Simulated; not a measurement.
Reactions of `[BH2][GaH][SiH2]C`.

Calculated with an electronic-structure code (gas phase, PBE0-D4/def2-TZVP geometries, no zero-point term in ΔE). CBS: MP2 limit from def2 TZ/QZ plus the TZ coupled-cluster correction, frozen cores. This one scheme is used for every species. Functionals use def2-TZVPP. For Ga, Ge, Se outer-core shells are correlated without core-valence functions, which leaves a few kJ/mol of doubt a bond. Scalar relativity is left out up to krypton. Each species was taken in one conformer, which may not be the lowest.

| reaction | ωB97M-V (eV) | r2SCAN-D4 (eV) |
| --- | --- | --- |
| `[BH2][GaH][SiH2]C` + `O[SiH3]` → `C[SiH2]O[SiH3]` + `[BH2][GaH2]` | -1.03 | -0.94 |
| `[BH2][GaH][SiH2]C` + `CCCO` → `BOCCC` + `C[SiH2][GaH2]` | -1.72 | -1.66 |
| `[BH2][GaH][SiH2]C` + `BN[SiH](C)C` → `BN([SiH2]C)[SiH](C)C` + `[BH2][GaH2]` | -0.37 | -0.26 |
| `[BH2][GaH][SiH2]C` + `O=[C](O)[GeH3]` → `BO[C](=O)[GeH3]` + `C[SiH2][GaH2]` | -1.24 | -1.14 |
| `[BH2][GaH][SiH2]C` + `BN` → `BN[SiH2]C` + `[BH2][GaH2]` | -0.30 | -0.20 |
| `[BH2][GaH][SiH2]C` + `C[SiH2]F` → `[BH2][GaH][CH2][SiH2]F` + `C[SiH3]` | 0.05 | 0.13 |
| `[BH2][GaH][SiH2]C` + `F[SiH2][SeH]` → `B[Se][SiH2]F` + `C[SiH2][GaH2]` | -0.97 | -0.96 |
| `[BH2][GaH][SiH2]C` + `B[SeH]` → `B[Se][SiH2]C` + `[BH2][GaH2]` | -0.48 | -0.41 |
| `[BH2][GaH][SiH2]C` + `[SiH3][CH]1[NH][AlH]1` → `B[SiH2][CH]1[NH][AlH]1` + `C[SiH2][GaH2]` | 0.20 | 0.18 |
| `[BH2][GaH][SiH2]C` + `[F][Ga]([F])[SeH]` → `C[Se][Ga]([F])[F]` + `[BH2][GaH][SiH3]` | 0.45 | 0.45 |

Task: Give the CCSD(T)/CBS values in the same order. (Estimate.)

Result: The calculation gave: -0.97, -1.63, -0.33, -1.18, -0.26, 0.09, -0.96, -0.46, 0.22, 0.43 eV.

Largest T1 diagnostic: 0.015, for `BO[C](=O)[GeH3]`.

Wall times of runs on species here (5 to 21 atoms): PBE0-D4/def2-TZVPP single point (25 runs), 0.65 to 9 s each on 2 to 4 threads, plus one NVIDIA H100 GPU for one of the runs; PBE0-D4/def2-TZVP vibrational analysis (19 runs), 9 s to 6.1 min each on 2 to 4 threads. They ran on various AMD EPYC, Arm Neoverse and Intel Xeon processors (where recorded). Some hosts and some GPUs were shared, so the times are rough. The program was a development build.
